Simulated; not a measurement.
Energy profile

The step: C₃H₉B ([CH3][B]([CH3])[CH3]) + C₂H₄ (C=C) → C₅H₁₃B ([CH3][CH2][CH2][B]([CH3])[CH3]); bonds formed: B1–C5, C2–C6; bonds broken: B1–C2 (atoms numbered as in the saddle structure below).

B1  (-0.150, -0.267, 0.180)
C2  (0.503, 1.480, 0.091)
C3  (-1.652, 0.053, 0.630)
C4  (0.850, -0.994, 1.195)
C5  (-0.136, -1.000, -1.310)
C6  (0.560, 0.234, -1.473)
H7  (0.469, 1.476, 1.182)
H8  (1.503, 1.812, -0.181)
H9  (-0.238, 2.190, -0.269)
H10  (-2.229, 0.592, -0.129)
H11  (-2.184, -0.883, 0.830)
H12  (-1.686, 0.651, 1.549)
H13  (0.903, -0.479, 2.162)
H14  (1.876, -1.068, 0.817)
H15  (0.512, -2.017, 1.394)
H16  (-1.118, -1.086, -1.760)
H17  (0.456, -1.907, -1.315)
H18  (0.120, 1.018, -2.076)
H19  (1.640, 0.196, -1.516)
(Å)

Electronic energies by CCSD(T) at an estimated basis limit (MP2 extrapolated from triple and quadruple zeta, plus CCSD(T) − MP2 in triple zeta), on PBE0-D4/def2-TZVP structures; C5H13B, closed shell; no counterpoise correction. Basis: def2-TZVPP and def2-QZVPP; cores frozen in the correlated methods. Extrapolation: Hartree–Fock as exp(−7.88 √X), correlation as X^−2.97.

(1) Give the profile in eV, counted from the separated reactants. (To be estimated.)

No T1 diagnostic of these runs exceeds 0.012.

Answers

(1) By the calculation:
```json
{"point": "separated: C3H9B (linked as [CH3][B]([CH3])[CH3]; B1, C2, C3, C4, H7, H8, H9, H10, H11, H12, H13, H14, H15; singlet) + C2H4 (linked as [CH2][CH2]; C5, C6, H16, H17, H18, H19; singlet)", "eV": "0.000"}
{"point": "start structure", "eV": "-0.101"}
{"point": "saddle", "eV": "1.039"}
{"point": "end structure", "eV": "-1.029"}
```

For scale, one of the runs: CCSD(T)/def2-TZVPP, 368 basis functions, launched by `dft run in.yaml --threads 4 --pin off --events-out ev --progress --plain --max-ram 63488MiB --backend cuda --devices 0, --max-vram 37GiB`. The run took 7 s on 4 CPU threads of an AMD EPYC 7R13 and a share of one NVIDIA H100 (shared host), with 0.88 GiB of host memory at its peak.
